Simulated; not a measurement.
Consider the cleavage of the Si–Sn bond: `[CH3][SnH2][SiH3]` + `[CH3][Al]([OH])[SiH3]` → `[CH3][Al]([SiH3])[O][SiH3]` + `[CH3][SnH3]`.

Program: an electronic-structure code. Geometries: PBE0-D4/def2-TZVP. ΔE: electronic, gas phase. CCSD(T)/CBS adds triple-zeta CCSD(T) − MP2 to the extrapolated MP2 energy (def2 sets, frozen cores). Functionals use def2-TZVPP. def2 core potentials past Kr. For Sn outer-core shells are correlated without core-valence functions, which leaves a few kJ/mol of doubt a bond. One conformer a species, not always the lowest.

`[CH3][SnH2][SiH3]`:

Cartesian coordinates in Å:
```
C -1.168 -0.760 -1.354
Sn 0.337 0.595 -0.645
Si 0.816 0.206 1.844
H -1.360 -0.577 -2.412
H -0.832 -1.789 -1.226
H -2.092 -0.614 -0.795
H 1.766 0.371 -1.563
H -0.194 2.203 -0.899
H 1.285 -1.189 2.066
H 1.862 1.140 2.341
H -0.421 0.415 2.643
```

`[CH3][Al]([OH])[SiH3]`:

Z-matrix (Å, degrees):
```
C
Al 1 1.943
H 1 1.093 2 111.6
H 1 1.095 2 111.2 3 -120.8
H 1 1.095 2 111.1 3 120.7
O 2 1.702 1 117.0 3 -0.8
Si 2 2.461 1 124.3 3 179.3
H 6 0.956 2 122.9 1 180.0
H 7 1.493 2 111.5 1 61.2
H 7 1.493 2 111.6 1 -57.9
H 7 1.492 2 112.7 1 -178.4
```

`[CH3][Al]([SiH3])[O][SiH3]`:

Cartesian coordinates in Å:
```
C 2.206 0.110 -1.202
Al 0.471 -0.139 -0.362
Si -1.049 -2.028 -0.752
O -0.077 1.025 0.737
Si -1.032 1.795 1.800
H 2.641 1.084 -0.967
H 2.136 0.017 -2.290
H 2.908 -0.662 -0.870
H -1.506 -2.633 0.533
H -2.272 -1.582 -1.482
H -0.425 -3.113 -1.561
H -2.331 1.084 1.961
H -1.306 3.179 1.328
H -0.364 1.865 3.127
```

`[CH3][SnH3]`:

Cartesian coordinates in Å:
```
C -0.740 -0.727 0.498
Sn 0.636 0.625 -0.428
H -0.670 -0.645 1.582
H -0.511 -1.751 0.204
H -1.759 -0.490 0.190
H 0.284 2.232 0.036
H 2.235 0.251 0.047
H 0.524 0.504 -2.129
```

| level | ΔE (kJ/mol) | difference from CCSD(T)/CBS |
| --- | --- | --- |
| BLYP-D4 | -76.3 | 1.1 |
| r2SCAN-D4 | -76.4 | 1.0 |
| CAM-B3LYP-D4 | -90.2 | -12.8 |
| ωB97M-V | -82.2 | -4.8 |
| revPBE | -56.8 | 20.6 |
| RPA@PBE/def2-TZVPP | -85.3 | -7.9 |
| CCSD/def2-TZVPP | -86.6 | -9.2 |
| HF/def2-QZVPP | -112.6 | -35.2 |
| HF/CBS(def2) | -112.9 | -35.5 |
| CCSD/CBS(def2) | -81.1 | -3.7 |
| CCSD(T)/CBS | -77.4 | 0 |

Largest T1 diagnostic among the species: 0.013.

From r2SCAN to r2SCAN0 (25 % exact exchange), in def2-TZVPP and without D4, ΔE moves by −3.2 kJ/mol. In def2-TZVPP, CCSD(T) changes the Hartree–Fock value by +27.5 kJ/mol (the triples alone add +3.7 kJ/mol) and MP2 changes it by +26.6 kJ/mol.

CCSD(T)/CBS has its own doubt, a few kJ/mol and more with outer-core shells, so smaller differences from it don't rank the levels.

Wall times of runs on species here (8 to 14 atoms): BLYP-D4/def2-TZVPP single point (4 runs), 0.75 to 2.2 s each; CAM-B3LYP-D4/def2-TZVPP single point (4 runs), 1.1 to 4.4 s each; B3LYP-D4/def2-TZVPP single point (4 runs), 1.2 to 8 s each; wB97M-V/def2-TZVPP single point (4 runs), 3.3 to 16 s each; PBE0-D4/def2-TZVP relaxation (4 runs), 4.8 s to 3.7 min each; CCSD(T)/def2-TZVPP single point (4 runs), 12 s to 8.2 min each. They ran on 2 to 4 threads of Intel Xeon Platinum 8259CL or Intel Xeon Platinum 8488C (where recorded). Some hosts were shared, and the program was a development build.
